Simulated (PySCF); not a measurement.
PySCF input:

```python
from pyscf import gto, scf, dft

mol = gto.M(
    atom='''
    In   -0.00000000   -0.00000000   -0.31203525
    F     0.00000000    0.00000000    1.69885860
    ''',
    basis='def2-tzvpd',
    ecp='def2-tzvp',
    charge=-1,
    spin=1,
    symmetry='C2v',
    verbose=4,
)

mf = dft.UKS(mol, xc='m062x').density_fit(auxbasis='def2-universal-jkfit')
mf.grids.level = 4
mf.conv_tol = 1e-9
mf.max_cycle = 100
mf.max_memory = 1500
mf.kernel()
if not mf.converged:
    mf = mf.newton()
    mf.kernel(mf.make_rdm1())
mf.analyze()
```

**Question.** Which total energy does the run end on?

**Answer.** -289.98368 Eh (M06-2X/def2-TZVPD).

This state (charge -1, doublet) is run at the relaxed geometry of the species with charge 0 and multiplicity 1.
